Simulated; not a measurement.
All-electron atom: Fr68+ in [Ne] 3p6 3d1 4s2 (not the ground configuration).

Calculated with a radial shooting solver on a logarithmic mesh with Libxc functionals: scalar-relativistic Kohn-Sham, r2SCAN, spin-polarised, spherical densities, finite nucleus; open shells are filled with parallel spins first (spin-orbit coupling, left out, can overturn this in heavy ions); meta-GGA in the generalised Kohn-Sham scheme; Fermi nuclear charge, rms radius 5.6951 fm.

Energy parts (hartree):
total: -18651.0241
kinetic: 22127.6116
electron-nucleus: -42411.3512
Hartree: 1848.3971
exchange-correlation: -215.6816

Orbitals (lengths in bohr, moments of r in powers of bohr; r(max) is where P^2 peaks; r(90%) holds 90 % of the orbital's charge):
orbital  occ.  eigenvalue (hartree)    r(max)  r(90%)      <r>
1s up       1             -3937.651  0.008952  0.0273  0.01480
1s down     1             -3937.650  0.008952  0.0273  0.01480
2s up       1             -886.5806   0.05232  0.0960  0.06171
2s down     1             -886.2317   0.05231  0.0960  0.06169
2p up       3             -781.9001   0.04403  0.0922  0.05659
2p down     3             -781.6100   0.04402  0.0922  0.05656
3s up       0             -346.3473    0.1427   0.220   0.1511
3s down     0             -345.8964    0.1428   0.220   0.1512
3p up       3             -315.9743    0.1425   0.225   0.1514
3p down     3             -315.5262    0.1426   0.225   0.1515
3d up       1             -292.7102    0.1140   0.205   0.1347
3d down     0             -292.1466    0.1140   0.205   0.1348
4s up       1             -180.2015    0.2879   0.404   0.2864
4s down     1             -180.0905    0.2881   0.404   0.2866
4p up       0             -168.0474    0.2951   0.416   0.2923
4p down     0             -167.9367    0.2953   0.416   0.2925
4d up       0             -158.3893    0.2807   0.407   0.2807
4d down     0             -158.2545    0.2809   0.407   0.2809
4f up       0             -152.2944    0.2187   0.360   0.2474
4f down     0             -152.0778    0.2192   0.361   0.2478

The highest occupied level is 4s down at -4900.5 eV. The configuration is held as typed, so some empty levels lie below it. The density falls to 0.001 e/bohr^3 at r = 0.69 bohr. The electron density at the nucleus is 4.352e+06 e/bohr^3 (large components only). Summed over all electrons, <r^2> = 0.3981 bohr^2, which gives a Langevin (diamagnetic) susceptibility term of -0.315 x 10^-6 cm^3/mol. Spin moment in Bohr magnetons: 1.

Cost: the calculation behind this took 0.18 s on one thread (processor not recorded).
